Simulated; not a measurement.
Trend from Rf4+ to Hs4+: ionisation energy by Delta-SCF between NIST ground configurations, and size. Method: scalar-relativistic Kohn-Sham, r2SCAN, spin-polarised, spherical densities, finite nucleus; open shells are filled with parallel spins first (spin-orbit coupling, left out, can overturn this in heavy ions); meta-GGA in the generalised Kohn-Sham scheme; Fermi nuclear charge, rms radius of each element as measured or else 0.836 A^(1/3) + 0.57 fm; computed with a radial shooting solver on a logarithmic mesh with Libxc functionals.

species  configuration  IE (eV)  NIST (eV)       kind  -e(HOMO) (eV)  outermost  <r> outermost (bohr)
Rf4+         [Rn] 5f14   65.929         64     theory    56.606 (5f)         6p                  1.42
Db4+     [Rn] 5f14 6d1   43.558         43     theory    38.236 (6d)         6d                  1.94
Sg4+     [Rn] 5f14 6d2   46.464       47.2  semi-emp.    40.873 (6d)         6d                  1.87
Bh4+     [Rn] 5f14 6d3   49.197       49.0  semi-emp.    43.395 (6d)         6d                  1.80
Hs4+     [Rn] 5f14 6d4   51.828       51.2  semi-emp.    45.830 (6d)         6d                  1.74

Reference values: NIST Atomic Spectra Database (exp. = measured, semi-emp. = semi-empirical, theory = theoretical value adopted there). Open shells are spherical and high-spin; term and fine-structure splittings are not resolved. Spin-orbit splitting is averaged out at the scalar-relativistic level.

Run times: 10 timed runs behind this took 0.22 to 0.25 s of wall time each (median 0.23 s), on one thread (processor not recorded).
